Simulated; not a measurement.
Program: an electronic-structure code.

The input (input.yaml):

```yaml
crystal:
  periodic: [false, false, false]
  atoms:
    - { symbol: Al, position_ang: [0.009548, 0.071136, 0.0753] }
    - { symbol: H, position_ang: [0.00805, 0.600364, 1.582812] }
    - { symbol: Cl, position_ang: [1.835062, 0.102001, -1.043668] }
    - { symbol: Cl, position_ang: [-1.828015, 0.034184, -1.023563] }
    - { symbol: F, position_ang: [0.049844, -1.900681, 0.767951] }
    - { symbol: H, position_ang: [0.053312, -1.805506, 1.713167] }
basis:
  gaussian: { orbitals: cc-pVDZ }
hamiltonian:
  xc: pbe
  dispersion: d4
neb:
  order_check: false
  images: 0
  f_tol: 0.05
  max_iterations: 8
  max_displacement: 0.02
  optimiser: fire
  final_atoms:
    - { symbol: Al, position_ang: [0.02151692, -0.69426058, -0.3019209] }
    - { symbol: H, position_ang: [0.01643305, 0.19637847, 1.79509468] }
    - { symbol: Cl, position_ang: [1.83471972, 0.27232371, -0.8028094] }
    - { symbol: Cl, position_ang: [-1.83132109, 0.20490518, -0.78296867] }
    - { symbol: F, position_ang: [0.05404174, -2.31105163, 0.21607871] }
    - { symbol: H, position_ang: [0.03241067, -0.56679715, 1.94852458] }
  initial_path:
    images:
      - { positions_ang: [[0.009548, 0.071136, 0.0753], [0.00805, 0.600364, 1.582812], [1.835062, 0.102001, -1.043668], [-1.828015, 0.034184, -1.023563], [0.049844, -1.900681, 0.767951], [0.053312, -1.805506, 1.713167]] }
      - { positions_ang: [[0.00661743, 0.05474938, 0.05850016], [0.00621285, 0.44374355, 1.66656782], [1.85812987, 0.08419111, -1.06013646], [-1.85477113, 0.02999728, -1.04365902], [0.05949098, -1.89822805, 0.72697938], [0.052121, -1.61295527, 1.72374713]] }
      - { positions_ang: [[0.00368686, 0.03836276, 0.04170032], [0.0043757, 0.2871231, 1.75032363], [1.88119773, 0.06638122, -1.07660491], [-1.88152725, 0.02581056, -1.06375504], [0.06913796, -1.8957751, 0.68600775], [0.05093, -1.42040454, 1.73432725]] }
      - { positions_ang: [[0.00075629, 0.02197613, 0.02490048], [0.00253855, 0.13050265, 1.83407945], [1.9042656, 0.04857133, -1.09307337], [-1.90828338, 0.02162384, -1.08385106], [0.07878494, -1.89332215, 0.64503613], [0.049739, -1.22785381, 1.74490738]] }
      - { positions_ang: [[-0.00217428, 0.00558951, 0.00810063], [0.0007014, -0.0261178, 1.91783527], [1.92733346, 0.03076144, -1.10954182], [-1.9350395, 0.01743712, -1.10394708], [0.08843192, -1.8908692, 0.6040645], [0.048548, -1.03530308, 1.75548751]] }
      - { positions_ang: [[0.00374852, -0.16937301, -0.06940475], [0.00463431, 0.02950627, 1.88715012], [1.90418003, 0.091152, -1.03285872], [-1.9091099, 0.06430413, -1.02370248], [0.07983438, -1.9959148, 0.50706805], [0.04451367, -0.91817659, 1.80374678]] }
      - { positions_ang: [[0.00967132, -0.34433553, -0.14691013], [0.00856722, 0.08513034, 1.85646498], [1.88102659, 0.15154257, -0.95617561], [-1.8831803, 0.11117115, -0.94345788], [0.07123683, -2.10096041, 0.4100716], [0.04047933, -0.80105011, 1.85200604]] }
      - { positions_ang: [[0.01559412, -0.51929806, -0.22441552], [0.01250013, 0.1407544, 1.82577983], [1.85787316, 0.21193314, -0.87949251], [-1.8572507, 0.15803816, -0.86321327], [0.06263928, -2.20600602, 0.31307516], [0.036445, -0.68392363, 1.90026531]] }
      - { positions_ang: [[0.02151692, -0.69426058, -0.3019209], [0.01643305, 0.19637847, 1.79509468], [1.83471972, 0.27232371, -0.8028094], [-1.83132109, 0.20490518, -0.78296867], [0.05404174, -2.31105163, 0.21607871], [0.03241067, -0.56679715, 1.94852458]] }
```

Run as:

```bash
$ dft run input.yaml --threads 1 --pin off --max-ram 2048MiB --backend cpu --events-out ev --progress --plain --runs-dir out
```

Does this input run?

The input was rejected before any iteration.

```
Error: 2 input errors — fix all and re-run
  1. invalid value for `neb.images`: must be ≥ 1; got 0
  2. invalid value for `neb.initial_path`: its number of entries is 9 where neb.images is 0 — a listed band holds both endpoints and every movable image in path order, neb.images + 2 = 2 entries, and is never re-spaced: set neb.images to 7, or list 2 entries
```

Cost: a run of the PBE-D4/cc-pVDZ path search behind this (6 atoms in its input) lasted 0.02 s of wall time on one thread of Arm Neoverse V2. The host was shared, so the time is rough. The program was a development build.
